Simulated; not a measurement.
Species: H8O6Ti (charge +2), charge 2, multiplicity 1, gas phase. Level: B3LYP-D3(BJ)/def2-TZVP // PBE-D3(BJ)/def2-SVP. B3LYP has the VWN-RPA correlation part, as in Gaussian. The multiplicity was assumed; other spin states weren't computed. 1 Ha = 27.2114 eV.

Relaxed geometry of the parent:
```xyz
15

Ti    -0.0001    -0.0010     0.3074
O      0.7074    -0.0201     1.9433
O     -0.7085     0.0064     1.9429
O      2.0553    -0.0358    -0.2601
H      2.4738    -0.0408    -1.1491
H      2.7845    -0.0513     0.4006
O     -2.0551     0.0378    -0.2610
H     -2.4733     0.0489    -1.1500
H     -2.7847     0.0476     0.3995
O      0.0344     1.9459    -0.3532
H      0.8361     2.5168    -0.3547
H     -0.7469     2.5445    -0.3537
O     -0.0341    -1.9432    -0.3671
H      0.7471    -2.5417    -0.3716
H     -0.8359    -2.5139    -0.3730
```

| state (all at the geometry of the parent) | total energy (Ha) |
|---|---|
| parent, N electrons | -1305.34280 |
| N − 1 electrons | -1304.64570 |
| N + 1 electrons | -1305.70255 |

Problem. Work out the vertical ionisation energy, the vertical electron affinity, and from them the chemical potential μ = −(IE + EA)/2, the hardness η = IE − EA and the electrophilicity μ²/(2η).

Solution. IE = E(N − 1) − E(N) = 0.69710 Ha = 18.97 eV. EA = E(N) − E(N + 1) = 0.35975 Ha = 9.79 eV. Both are measured against an electron at rest far away. Fundamental gap IE − EA = 9.18 eV. μ = −(18.97 + 9.79)/2 = -14.38 eV. η = 9.18 eV. μ²/(2η) = 11.26 eV.
